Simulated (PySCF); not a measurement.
IK, triplet, at the geometry of the source list (a higher spin typed on purpose: for a closed-shell molecule this is an excited state) (all electrons, no relativity).

PySCF was given this input:
```python
from pyscf import gto, scf, dft

mol = gto.M(
    atom='''
K    -1.05890000   -0.75220000   -0.90220000
I     1.05890000    0.75220000    0.90220000
''',
    basis='sto-3g',
    spin=2,
    verbose=5,
)

mf = dft.UKS(mol)
mf.xc = 'wb97m_v'
mf.kernel()
mf.analyze()
```

Q: Give the number of basis functions at the level WB97M-V/STO-3G (PySCF).

A: 40

Q: Estimate the HOMO energy that WB97M-V/STO-3G returns for this input.

A: -1.48 eV

Q: Predict the nuclear repulsion energy from WB97M-V/STO-3G.

A: 168.4769 Eh

Q: Predict the <S^2> from WB97M-V/STO-3G.

A: 2.000

Q: What is the computed dipole moment (WB97M-V/STO-3G)?

A: 2.71 D

Q: What is the computed total energy (WB97M-V/STO-3G)?

A: -7446.7360 Eh

These values belong to the state on which the SCF converged, which isn't shown to be the lowest.
